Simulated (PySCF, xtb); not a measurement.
Si(F)2(Me)(SH) (CH4F2SSi), SMILES C[Si](F)(S)F.

GFN2-xTB run with xtb at its own geometry gives an orbital gap of 5.27 eV and a dipole moment of 3.14 D.

Geometry optimised at B3LYP-D3(BJ)/def2-SVP. One conformer was computed; it need not be the lowest.

**Question.** What does PBE/def2-TZVP in PySCF give? (Estimate from the structure and the level; the computed values follow.)

**Answer.** gap 5.84 eV (levels -6.71 and -0.87 eV), dipole 2.64 D.
